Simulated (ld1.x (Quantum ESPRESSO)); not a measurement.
## Pseudopotential generation for Nd: PAW, LDA (PZ), non-relativistic.

Nd, PAW, made with ld1.x (Quantum ESPRESSO) 7.5 (LDA (PZ), non-relativistic). Core [Kr], reference 4d10 4f4 5s2 5p6 5d0 6s2 6p0. Waves: 5s (bound): rcut 2.00, rcutus 2.45 bohr; 6s (bound): rcut 2.00, rcutus 2.45 bohr; 5p (bound): rcut 2.30, rcutus 2.55 bohr; 6p (bound, empty): rcut 2.30, rcutus 2.55 bohr; 4d (bound): rcut 0.30, rcutus 0.35 bohr; 5d (bound, empty): rcut 0.30, rcutus 0.35 bohr; 4f (bound): rcut 0.85, rcutus 1.10 bohr; 4f channel at 0.05 Ry: rcut 0.85, rcutus 1.10 bohr. Local part: all-electron potential smoothed inside 0.30 bohr (lloc = -1). Core correction: Bessel-smoothed model core inside 0.35 bohr. Augmentation charge: PSQ, inside the norm-conserving radii.

Q: Is a potential produced?

A: No. ld1.x (Quantum ESPRESSO) 7.5 stopped with "compute_q_3bess: problem with the q_i coefficients": no Bessel wave vectors were found for the pseudised augmentation function at its matching radius. Before that it printed "qmax not found".

Timing: the calculation behind this lasted 0.12 s of wall time on one thread (processor not recorded).
